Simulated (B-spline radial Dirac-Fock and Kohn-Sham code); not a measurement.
**Form factor and incoherent scattering function of Pa²⁷⁺**

System: Pa²⁷⁺, [Kr] 4d10 4f14 5s2 5p2.

The run's input, task.json:

```json
{"items": [{
  "Z": 91,
  "q": 27,
  "cfg": [[1, 0, 2], [2, 0, 2], [2, 1, 6], [3, 0, 2], [3, 1, 6], [3, 2, 10], [4, 0, 2], [4, 1, 6], [4, 2, 10], [4, 3, 14], [5, 0, 2], [5, 1, 2]],
  "A": 231,
  "rrms": 5.6995,
  "do": ["scatter"],
  "s": [0.0, 0.05, 0.1, 0.15, 0.2, 0.25, 0.3, 0.35, 0.4, 0.45, 0.5, 0.6, 0.7, 0.8, 0.9, 1.0, 1.1, 1.2, 1.4, 1.6, 1.8, 2.0, 2.5, 3.0, 3.5, 4.0, 5.0, 6.0],
  "pz": [0, 0.1, 0.14, 0.21, 0.3, 0.44, 0.63, 0.91, 1.3, 1.9, 2.7, 4.0, 5.7, 8.2, 12.0, 17.0, 25.0, 36.0, 52.0, 75.0, 110.0],
  "hv_scatter": [5000, 8047.8, 30000, 50000, 100000, 200000, 500000, 1000000]
}]}
```

Command: `python xray_run.py task.json out`

These are calculated numbers from a radial B-spline solver; the model is Dirac-Fock densities. f₀ is the Fourier transform of the spherical electron density, S the Waller-Hartree incoherent function, and s = sin θ/λ.

```tsv
s (Å⁻¹)	f₀	S
0	64.000	0.000
0.05	63.872	0.112
0.1	63.493	0.441
0.15	62.869	0.974
0.2	62.015	1.686
0.25	60.949	2.550
0.3	59.691	3.533
0.35	58.268	4.604
0.4	56.704	5.734
0.45	55.028	6.897
0.5	53.264	8.073
0.6	49.580	10.408
0.7	45.835	12.668
0.8	42.174	14.832
0.9	38.697	16.897
1	35.469	18.866
1.1	32.519	20.740
1.2	29.859	22.521
1.4	25.378	25.813
1.6	21.910	28.796
1.8	19.286	31.544
2	17.326	34.110
2.5	14.201	39.758
3	12.093	44.140
3.5	10.212	47.368
4	8.536	49.804
5	6.211	53.336
6	5.059	55.799
```

f₀ starts at the number of electrons, 64, and has fallen to half at s ≈ 1.12 Å⁻¹. The sum of ⟨r²⟩ over the electrons is 6.935 bohr².
